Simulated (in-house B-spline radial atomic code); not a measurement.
Spin-orbit splittings of orbital energies (j = l + 1/2 less j = l - 1/2) and ratios of mean radii (lower j over upper j) along the 109-electron series, configuration [Rn] 5f14 6d7 7s2. Computed with an all-electron radial atomic-structure program (B-spline basis): Dirac-Hartree-Fock, average of the configuration, finite nuclei.

For ions that NIST doesn't list, the configuration is carried over from the isoelectronic series.

| ion | Z | splitting of 5d (eV) | radius ratio of 5d | splitting of 5p (eV) | radius ratio of 5p | splitting of 6p (eV) | radius ratio of 6p |
| --- | --- | --- | --- | --- | --- | --- | --- |
| Mt | 109 | 26.143 | 0.95965 | 177.05 | 0.85817 | 36.034 | 0.81639 |
| Ds+ | 110 | 27.723 | 0.9593 | 188.83 | 0.85524 | 39.486 | 0.81724 |
| Rg2+ | 111 | 29.381 | 0.95893 | 201.34 | 0.85224 | 43.303 | 0.81822 |
| Cn3+ | 112 | 31.119 | 0.95857 | 214.62 | 0.84916 | 47.479 | 0.819 |
| Fl5+ | 114 | 34.842 | 0.95781 | 243.72 | 0.84276 | 56.946 | 0.81953 |
| Mc6+ | 115 | 36.833 | 0.95742 | 259.65 | 0.83942 | 62.267 | 0.81925 |
| Lv7+ | 116 | 38.913 | 0.95703 | 276.57 | 0.836 | 68.001 | 0.81864 |
| Ts8+ | 117 | 41.083 | 0.95663 | 294.56 | 0.83246 | 74.176 | 0.81769 |
| Og9+ | 118 | 43.348 | 0.95622 | 313.68 | 0.82883 | 80.815 | 0.81644 |

(1) With what power of Z does the column «splitting of 6p (eV)» change over this range?

## Answers

(1) A fit of the logarithm of its size against log Z from Z = 109 to 118 has slope 10.21. An unscreened hydrogenic electron would give 4 at low Z; screening makes the apparent power larger near the neutral end, and relativity raises it again at high Z.

Time and hardware: 9 timed runs behind this needed 1.8 to 2.5 s of wall time each (median 2 s), on one thread (processor not recorded).
